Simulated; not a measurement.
Es V, configuration [Hg] 5f9 6p5.75 6f0.25 (fractional occupations, a model configuration).

All-electron calculation, Dirac Kohn-Sham, Wu-Cohen GGA, spin-unpolarised, spherical densities, point nucleus; open shells fill j = l - 1/2 first. Program: a radial shooting solver on a logarithmic mesh with Libxc functionals.

Energy parts (Ry):
part                        energy
total                  -68003.2356
kinetic                 87523.7237
electron-nucleus      -179174.9774
Hartree                 24741.7901
exchange-correlation    -1093.7721

Orbitals (lengths in bohr, moments of r in powers of bohr; <r^-3> diverges for s and p1/2):
| orbital | occ. | eigenvalue (Ry) | <r^2> | <1/r> | <r^4> | <r^-3> |
|---|---|---|---|---|---|---|
| 1s1/2 | 2 | -10217.08 | 0.0002104 | 141.9 | 1.303e-07 | - |
| 2s1/2 | 2 | -1966.094 | 0.003063 | 36.47 | 0.00001700 | - |
| 2p1/2 | 2 | -1899.380 | 0.002076 | 36.29 | 9.512e-06 | - |
| 2p3/2 | 4 | -1490.881 | 0.003234 | 24.82 | 0.00002060 | 46280 |
| 3s1/2 | 2 | -510.2282 | 0.01991 | 13.12 | 0.0006046 | - |
| 3p1/2 | 2 | -480.0805 | 0.01775 | 12.99 | 0.0005064 | - |
| 3p3/2 | 4 | -384.1391 | 0.02380 | 9.940 | 0.0008870 | 11860 |
| 3d3/2 | 4 | -338.1816 | 0.01768 | 9.844 | 0.0005503 | 2127 |
| 3d5/2 | 6 | -319.6409 | 0.01927 | 9.283 | 0.0006423 | 1562 |
| 4s1/2 | 2 | -137.9792 | 0.09094 | 5.621 | 0.01184 | - |
| 4p1/2 | 2 | -124.1450 | 0.08994 | 5.498 | 0.01185 | - |
| 4p3/2 | 4 | -98.21418 | 0.1159 | 4.455 | 0.01948 | 3260 |
| 4d3/2 | 4 | -76.77240 | 0.1131 | 4.282 | 0.01957 | 557.5 |
| 4d5/2 | 6 | -72.15271 | 0.1210 | 4.084 | 0.02232 | 397.3 |
| 4f5/2 | 6 | -43.90053 | 0.1100 | 3.843 | 0.02106 | 102.5 |
| 4f7/2 | 8 | -42.62566 | 0.1137 | 3.769 | 0.02241 | 94.94 |
| 5s1/2 | 2 | -34.33372 | 0.3731 | 2.546 | 0.1944 | - |
| 5p1/2 | 2 | -28.67954 | 0.3987 | 2.430 | 0.2257 | - |
| 5p3/2 | 4 | -22.00324 | 0.5135 | 2.032 | 0.3750 | 834.9 |
| 5d3/2 | 4 | -13.81794 | 0.6212 | 1.816 | 0.5768 | 122.4 |
| 5d5/2 | 6 | -12.82416 | 0.6677 | 1.737 | 0.6677 | 85.67 |
| 6s1/2 | 2 | -7.62992 | 1.731 | 1.084 | 4.244 | - |
| 6p1/2 | 2 | -5.88669 | 2.091 | 0.9752 | 6.324 | - |
| 6p3/2 | 3.75 | -4.71534 | 2.802 | 0.8158 | 11.33 | 140.8 |
| 5f5/2 | 6 | -3.85712 | 1.285 | 1.265 | 3.075 | 12.53 |
| 5f7/2 | 3 | -3.70838 | 1.350 | 1.233 | 3.413 | 11.33 |
| 6d3/2 | 0 | -2.71524 | 4.792 | 0.6143 | 34.80 | 13.49 |
| 6d5/2 | 0 | -2.60696 | 5.163 | 0.5894 | 40.25 | 9.358 |
| 7s1/2 | 0 | -2.53276 | 8.349 | 0.4691 | 96.46 | - |
| 7p1/2 | 0 | -2.07054 | 10.71 | 0.4125 | 159.3 | - |
| 7p3/2 | 0 | -1.83614 | 13.44 | 0.3649 | 248.1 | 29.85 |
| 6f5/2 | 0.25 | -1.22553 | 16.68 | 0.3216 | 411.7 | 0.7436 |
| 6f7/2 | 0 | -1.21660 | 17.04 | 0.3190 | 428.1 | 0.7098 |

The highest occupied level is 6f5/2 at -16.674 eV. The configuration is held as typed, so some empty levels lie below it. Summed over all electrons, <r^2> = 48.13 bohr^2, which gives a Langevin (diamagnetic) susceptibility term of -38.1 x 10^-6 cm^3/mol. The density falls to 0.001 e/bohr^3 at r = 3.40 bohr.

The calculation behind this needed 0.35 s of wall time on one thread (processor not recorded).
